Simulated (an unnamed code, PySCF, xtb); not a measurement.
Constitutional and geometric isomers with formula H6O2Si2. All species are isolated molecules in the gas phase. One relaxed conformer stands for each flexible species; it need not be the lowest. Strings in code marks are SMILES.

Quantity: electronic energy of isomers of H6O2Si2 relative to `O[SiH2]O[SiH3]` (H–O–Si–O torsion -72°, O–Si–O–Si torsion -69°), in kcal/mol.

Level 1: PBE0-D4/def2-TZVP (PySCF)
Level 2: frozen-core MP2/cc-pVTZ // PBE0-D4/def2-TZVP (unnamed code)
Level 3: HF/cc-pVTZ // PBE0-D4/def2-TZVP (unnamed code)
Level 4: GFN2-xTB (xtb)

```
species           level 1  level 2  level 3  level 4
----------------  -------  -------  -------  -------
`O[SiH2][SiH2]O`     31.7     35.7     39.1     45.7
```
